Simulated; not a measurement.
Values are calculated unless marked as measured or tabulated.
Q: All-electron atom: Rf II in [Rn] 5f14 6d1 7s2. Code: a radial shooting solver on a logarithmic mesh with Libxc functionals. Model: scalar-relativistic Kohn-Sham, Slater X-alpha with alpha = 0.85, spin-polarised, spherical densities, point nucleus; open shells are filled with parallel spins first (spin-orbit coupling, left out, can overturn this in heavy ions). Some entries of the table are withheld. Estimate them.

orbital,occ.,eigenvalue (hartree),<r^2> (bohr^2)
1s down,1,-5827.437,0.0001795
1s up,1,-5827.437,0.0001795
2s up,1,-1147.443,0.002637
2s down,1,-1147.443,0.002637
2p up,3,-901.1732,0.002569
2p down,3,-901.1725,0.002569
3s up,1,-301.4475,0.01700
3s down,1,-301.4475,0.01700
3p up,3,-234.9628,0.01942
3p down,3,-234.9627,0.01942
3d up,5,-188.8519,0.01637
3d down,5,-188.8516,0.01637
4s up,1,-82.64503,0.07646
4s down,1,-82.64457,0.07646
4p up,3,-61.05450,0.09331
4p down,3,-61.05404,0.09331
4d up,5,-43.45226,0.1005
4d down,5,-43.45172,0.1005
4f up,7,-26.11630,0.09299
4f down,7,-26.11587,0.09299
5s up,1,-19.93613,0.3046
5s down,1,-19.93530,0.3046
5p up,3,-12.90690,0.4000
5p down,3,-12.90625,0.4000
5d up,5,-6.73220,0.5306
5d down,5,-6.73130,0.5304
6s up,1,-3.28394,1.424
6s down,1,-3.27303,1.417
6p up,3,-1.62531,(1)
6p down,3,-1.60254,(2)
5f up,7,-1.08907,1.020
5f down,7,-1.08320,1.009
7s up,1,-0.49911,(3)
7s down,1,-0.46495,(4)
6d up,1,-0.39898,6.298
6d down,0,-0.36351,6.464

A: 
(1) 6p up <r^2> (bohr^2): 2.326
(2) 6p down <r^2> (bohr^2): 2.303
(3) 7s up <r^2> (bohr^2): 9.514
(4) 7s down <r^2> (bohr^2): 9.855

Run time: the calculation behind this took 0.4 s of wall time on one thread (processor not recorded).
